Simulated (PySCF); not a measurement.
Telling isomers of C7H9N apart by NMR

Theoretical values (PySCF): shielding tensors at PBE0/pcSseg-1 (GIAO), geometry from GFN2-xTB. Equivalent nuclei averaged, isolated molecule, one computed conformer, non-relativistic Hamiltonian.

Shifts are taken against calculated references (same method and geometry level): 1H, 13C against TMS. Where no couplings were computed, multiplicities follow the n + 1 count of equivalent neighbours, and m marks all less simple cases (inequivalent or close neighbours, rings, F or P nearby). Shifts are as computed. Against solution values, carbons near 30 ppm lie about +3 ppm off and those near 130 ppm about +5 ppm. Of 1211 compounds with measured shifts, 218 miss one by over three times the rms of a fit or turn the order of signals round; such compounds aren't used in these exercises. OH and NH positions are gas-phase values without hydrogen bonding to other molecules.

(1) Tabulate the signals of `C=N[C@]12C[C@@H]3[C@H](C1)[C@@H]32`, `Cc1cccc(N)c1`, `CC=C=C[C@H](C)C#N` and their relative energies.

(2) What is the quickest way to tell C=N[C@]12C[C@@H]3[C@H](C1)[C@@H]32 from CC=C=C[C@H](C)C#N?

(3) What is the quickest way to tell Cc1cccc(N)c1 from CC=C=C[C@H](C)C#N?

(4) What is the quickest way to tell C=N[C@]12C[C@@H]3[C@H](C1)[C@@H]32 from Cc1cccc(N)c1?

Results:

(1) 
| SMILES | carbon types | δC | δH | E rel. (kcal/mol) |
| --- | --- | --- | --- | --- |
| C=N[C@]12C[C@@H]3[C@H](C1)[C@@H]32 | 1×C 3×CH 3×CH2 | 153.3, 71.8, 40.8, 40.4, 16.2 | 7.51 (d, 1H), 7.32 (d, 1H), 3.33 (m, 1H), 2.57 (m, 2H), 1.91 (m, 2H), 1.71 (m, 2H) | 81.6 |
| Cc1cccc(N)c1 | 2×C 4×CH 1×CH3 | 152.4, 144.6, 135.2, 122.4, 117.0, 114.0, 24.2 | 7.31 (m, 1H), 6.68 (d, 1H), 6.56 (s, 1H), 6.51 (d, 1H), 3.33 (br s, 2H), 2.38 (s, 3H) | 0.0 |
| CC=C=C[C@H](C)C#N | 2×C 3×CH 2×CH3 | 217.0, 125.9, 96.1, 95.1, 29.1, 22.6, 18.4 | 5.56 (m, 1H), 5.19 (m, 1H), 2.89 (m, 1H), 1.84 (m, 3H), 1.45 (d, 3H) | 56.3 |

Energies are electronic energies at PBE0/pcSseg-1 on these geometries, without zero-point or thermal terms, each for the one conformer computed, which needn't be the lowest.

(2) Count the carbon signals: 5 against 7. The first has a C=N carbon (CH2) at 153.3 ppm, the second a central carbon of an allene (C) at 217.0 ppm. In the proton spectra the most deshielded non-exchanging signals are 7.51 (d, 1H) and 5.56 (m, 1H).

(3) Both give the same number of carbon signals, but DEPT or the intensities differ. The first has an aromatic CH at 135.2 ppm, the second a central carbon of an allene (C) at 217.0 ppm. Their most deshielded carbons lie at 152.4 and 217.0 ppm. In the proton spectra the most deshielded non-exchanging signals are 7.31 (m, 1H) and 5.56 (m, 1H).

(4) Count the carbon signals: 5 against 7. The first has a C=N carbon (CH2) at 153.3 ppm, the second an aromatic carbon bearing nitrogen (C) at 152.4 ppm.

Run times: 3 timed runs behind this (PBE0/pcSseg-1 NMR shielding; inputs of 17 atoms) took 25 to 99 s of wall time each, on one thread (processor not recorded).
